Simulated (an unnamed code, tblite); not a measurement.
Cost and result up the ladder for BCl2Et (C2H5BCl2) (10 atoms). The state is a singlet with charge 0. Geometry: r2SCAN-D4/def2-SVP.

Cartesian coordinates in Å:
```
B -0.903 -0.771 0.690
Cl -2.593 -0.511 0.262
Cl -0.419 -2.394 1.175
C 0.145 0.378 0.549
C 0.673 0.423 -0.900
H 0.986 0.219 1.244
H -0.320 1.347 0.798
H 1.412 1.229 -1.025
H 1.162 -0.525 -1.177
H -0.144 0.602 -1.617
```

The unnamed code on 4 threads of Intel Xeon on a shared host; xTB runs through tblite. Times are rough, summed over both states, and most runs start from the orbitals of an earlier one. PBE0-D4/def2-TZVP serves as the yardstick here, not as an exact answer. The other state is a doublet.

The xTB rows come from tblite. HOMO above LUMO, or a gap near zero within one spin, warns that the state may not be the lowest or that an electron is smeared out.

Raw xTB energies of ions are shifted by several eV.

| level | functions | wall time | vertical IE (eV) | difference from PBE0-D4/def2-TZVP (eV) | remarks |
| --- | --- | --- | --- | --- | --- |
| GFN2-xTB | 35 | – | 14.18 | 3.33 | – |
| GFN1-xTB | 40 | – | 15.03 | 4.19 | – |
| PBE-D4/def2-TZVP | 197 | 11 s | 10.35 | -0.49 | gap within one spin near zero (+1 doublet) |
| r2SCAN-D4/def2-TZVP | 197 | 17 s | 10.56 | -0.28 | – |
| PBE0-D4/def2-TZVP | 197 | 18 s | 10.84 | 0.00 | – |
